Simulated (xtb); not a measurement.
Here is a job for xtb.
```
$ xtb mol.xyz --gfn 2 --chrg 1 --uhf 1 --alpb dmso --json

# file mol.xyz
18

C     -0.67842356     1.14566580    -0.71500841
C      0.72752875     1.22303846    -0.09487871
C      1.41426761    -0.10742425    -0.14976745
C      0.67842356    -1.14566580     0.71500841
C     -0.72752875    -1.22303846     0.09487871
C     -1.41426761     0.10742425     0.14976745
H     -0.62464672     0.81515136    -1.75139328
H     -1.17730116     2.11212942    -0.67533345
H      1.26233163     1.96163156    -0.70888014
H      0.67697377     1.60144391     0.92725319
H      1.51121961    -0.46166252    -1.17719904
H      2.42054828    -0.04330111     0.28820410
H      1.17730116    -2.11212942     0.67533345
H      0.62464672    -0.81515136     1.75139328
H     -1.26233163    -1.96163156     0.70888014
H     -0.67697377    -1.60144391    -0.92725319
H     -1.51121961     0.46166252     1.17719904
H     -2.42054828     0.04330111    -0.28820410
```

Question: Estimate the partial charges in atom order that GFN2-xTB with ALPB(dmso) (xtb) returns for this input.

Answer: C1 -0.06, C2 -0.07, C3 -0.07, C4 -0.06, C5 -0.07, C6 -0.07, H7 0.09, H8 0.09, H9 0.16, H10 0.10, H11 0.10, H12 0.16, H13 0.09, H14 0.09, H15 0.16, H16 0.10, H17 0.10, H18 0.16

Question: What is the computed total energy (GFN2-xTB with ALPB(dmso))?

Answer: -18.565040 Ha
